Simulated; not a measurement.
Es69+, 30 electrons, occupied as [Ar] 3d9.75 4s2 4f0.25 (fractional occupations, a model configuration).

All-electron calculation, Dirac Kohn-Sham, PBEsol, spin-unpolarised, spherical densities, finite nucleus; open shells fill j = l - 1/2 first; Fermi nuclear charge, rms radius 5.85 fm (estimated from 0.836 A^(1/3) + 0.57 fm). Program: a radial shooting solver on a logarithmic mesh with Libxc functionals.

Energy parts (hartree):
| part | energy |
|---|---|
| total | -29507.1487 |
| kinetic | 38740.7279 |
| electron-nucleus | -72193.2329 |
| Hartree | 4303.1955 |
| exchange-correlation | -357.8392 |

Orbitals (lengths in bohr, moments of r in powers of bohr):
| orbital | occ. | eigenvalue (hartree) | <r^4> | <r> | <1/r> |
|---|---|---|---|---|---|
| 1s1/2 | 2 | -5264.153 | 1.315e-07 | 0.01221 | 140.5 |
| 2s1/2 | 2 | -1147.541 | 0.00001695 | 0.05021 | 36.27 |
| 2p1/2 | 2 | -1117.535 | 9.400e-06 | 0.04015 | 36.31 |
| 2p3/2 | 4 | -912.5753 | 0.00002022 | 0.05130 | 24.89 |
| 3s1/2 | 2 | -412.2148 | 0.0005563 | 0.1290 | 13.35 |
| 3p1/2 | 2 | -398.7753 | 0.0004588 | 0.1203 | 13.28 |
| 3p3/2 | 4 | -348.3764 | 0.0007731 | 0.1389 | 10.24 |
| 3d3/2 | 4 | -328.0742 | 0.0004652 | 0.1188 | 10.11 |
| 3d5/2 | 5.75 | -318.0921 | 0.0005368 | 0.1242 | 9.549 |
| 4s1/2 | 2 | -205.1906 | 0.007452 | 0.2545 | 6.478 |
| 4f5/2 | 0.25 | -159.5568 | 0.005979 | 0.2368 | 4.812 |
| 4f7/2 | 0 | -158.3181 | 0.006239 | 0.2399 | 4.735 |

The highest occupied level is 4f5/2 at -4341.8 eV. Summed over all electrons, <r^2> = 0.5163 bohr^2, which gives a Langevin (diamagnetic) susceptibility term of -0.409 x 10^-6 cm^3/mol. The electron density at the nucleus is 1.119e+07 e/bohr^3.

Time and hardware: the run behind this took 0.12 s (wall time) on one thread (processor not recorded).
